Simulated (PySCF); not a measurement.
Isomers of C5H10OSi. Level of theory: PySCF, PBE0-D3(BJ)/def2-SVP geometry optimisation, gas phase. Energies are electronic, without zero-point or thermal terms, for one conformer each. No frequencies were run at this level. Point groups hold within 0.08 Å.

Question: Rank from lowest to highest electronic energy at this level (kcal/mol).
A. `[CH3:1][O:2]/[CH:3]=[CH:4]\[C@@H:5]1[CH2:6][SiH2:7]1` with C1–O2–C3–C4 164°, C3–C4–C5–C6 -151°
B. `[CH2:1]=[C:2]([O:3][CH3:4])[C@@H:5]1[CH2:6][SiH2:7]1` with C1–C2–O3–C4 0°, C1–C2–C5–C6 -143°
C. `[CH2:1]=[CH:2][C@@H:3]1[CH2:4][O:5][SiH2:6][CH2:7]1` with C1–C2–C3–C4 -117°, C2–C3–C4–O5 -166°, C3–C4–O5–Si6 26°, C4–O5–Si6–C7 -3°, O5–Si6–C7–C3 -20°
D. `[CH2:1]=[C:2]([O:3][SiH3:4])[CH:5]1[CH2:6][CH2:7]1` with C1–C2–O3–Si4 0°, C1–C2–C5–C6 34°
E. `[CH3:1][O:2][C@@H:3]1[CH:4]=[CH:5][CH2:6][SiH2:7]1` with C1–O2–C3–C4 -171°
F. `[CH2:1]=[CH:2]/[CH:3]=[CH:4]\[CH2:5][O:6][SiH3:7]` with C1–C2–C3–C4 -179°, C3–C4–C5–O6 -178°, C4–C5–O6–Si7 -175°

Answer: C (0.0), D (21.7), F (26.0), E (28.9), B (48.2), A (54.0).

As drawn, the lowest has an Si–O bond, which the highest lacks; the highest has a three-membered ring, which the lowest lacks.

```csv
SMILES,E (Eh),E rel (kcal/mol),dipole (D),point group,"A, B, C (MHz)"
C=C[C@@H]1CO[SiH2]C1,-560.55479,0.0,1.64,C1,"5282, 1322, 1141"
C=C(O[SiH3])C1CC1,-560.52024,21.7,0.15,Cs,"6279, 1067, 994.1"
C=C/C=C\CO[SiH3],-560.51333,26.0,0.96,near Cs,"8991, 688.8, 647.4"
CO[C@@H]1C=CC[SiH2]1,-560.50874,28.9,0.99,C1,"4003, 1664, 1256"
C=C(OC)[C@@H]1C[SiH2]1,-560.47804,48.2,0.72,C1,"3913, 1429, 1241"
CO/C=C\[C@@H]1C[SiH2]1,-560.46880,54.0,1.42,C1,"6179, 890.2, 869.1"
```

Q: How do the relative energies change in single points at PBE0/pcSseg-1 (no added dispersion term) on the same geometries?

A: 
| SMILES | PBE0-D3(BJ)/def2-SVP (kcal/mol) | PBE0/pcSseg-1 (kcal/mol) | shift |
| --- | --- | --- | --- |
| C=C[C@@H]1CO[SiH2]C1 | 0.0 | 0.0 | 0.0 |
| C=C(O[SiH3])C1CC1 | 21.7 | 22.7 | +1.0 |
| C=C/C=C\CO[SiH3] | 26.0 | 24.2 | -1.8 |
| CO[C@@H]1C=CC[SiH2]1 | 28.9 | 29.6 | +0.7 |
| C=C(OC)[C@@H]1C[SiH2]1 | 48.2 | 49.0 | +0.8 |
| CO/C=C\[C@@H]1C[SiH2]1 | 54.0 | 53.8 | -0.2 |

Each column counts from its own lowest isomer. The order is unchanged; the largest shift is 1.8 kcal/mol.

Wall times with 17 atoms in the input: PBE0/pcSseg-1 NMR shielding (6 runs), 17 to 40 s each; PBE0-D3(BJ)/def2-SVP geometry optimisation (6 runs), 56 s to 2.6 min each. They ran on one thread of Arm Neoverse V1 or Arm Neoverse V2. This isn't a like-for-like benchmark. The hosts were shared with other jobs, which can slow a run.
